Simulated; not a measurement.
Program: an electronic-structure code.

Input:

```yaml
crystal:
  periodic: [false, false, false]
  atoms:
    - { symbol: B, position_ang: [-0.247099, 1.755211, -0.607621] }
    - { symbol: O, position_ang: [-0.17857, 0.689394, 0.24631] }
    - { symbol: C, position_ang: [0.125014, -0.613785, 0.006326] }
    - { symbol: C, position_ang: [0.15598, -1.509778, 1.008426] }
    - { symbol: Cl, position_ang: [0.467952, -1.06894, -1.648103] }
    - { symbol: H, position_ang: [-0.54949, 2.802749, -0.074888] }
    - { symbol: H, position_ang: [-0.018353, 1.632661, -1.791311] }
    - { symbol: H, position_ang: [-0.066717, -1.173407, 2.030166] }
    - { symbol: H, position_ang: [0.399784, -2.560305, 0.813695] }
magnetization:
  spin_polarized: true
  initial_magnetization: 1
basis:
  gaussian: { orbitals: def2-SVP }
hamiltonian:
  xc: pbe
neb:
  order_check: false
  images: 7
  f_tol: 0.05
  max_iterations: 8
  initial_path: idpp
  max_displacement: 0.02
  optimiser: fire
  final_atoms:
    - { symbol: B, position_ang: [-0.37094214, 1.61354127, -0.32539638] }
    - { symbol: O, position_ang: [0.68372148, 0.74318135, -0.34919796] }
    - { symbol: C, position_ang: [0.56534018, -0.61372321, -0.25353083] }
    - { symbol: C, position_ang: [-0.0222157, -1.26841461, 0.76175212] }
    - { symbol: Cl, position_ang: [1.33451731, -1.42514371, -1.587341] }
    - { symbol: H, position_ang: [-0.0768703, 2.78984355, -0.35050453] }
    - { symbol: H, position_ang: [-1.50803726, 1.18292041, -0.28230897] }
    - { symbol: H, position_ang: [-0.47032288, -0.70404886, 1.59124526] }
    - { symbol: H, position_ang: [-0.04668969, -2.36435619, 0.7782823] }
```

Command:

```bash
$ dft run input.yaml --threads 2 --pin off --max-ram 3072MiB --backend cpu --events-out ev --progress --plain --runs-dir out
```

**Question.** What does the program answer?

**Answer.** The input was rejected before any iteration.

```
Error: a molecule whose nuclei and cores have a total charge of 46 cannot have a net charge of 0 together with 1 unpaired electrons
```

The PBE/def2-SVP path search behind this (9 atoms in its input) lasted 0.04 s of wall time on 2 threads of Intel Xeon Platinum 8488C (Sapphire Rapids), with a peak memory of 0.051 GiB. The host was shared with other jobs. The program was a development build.
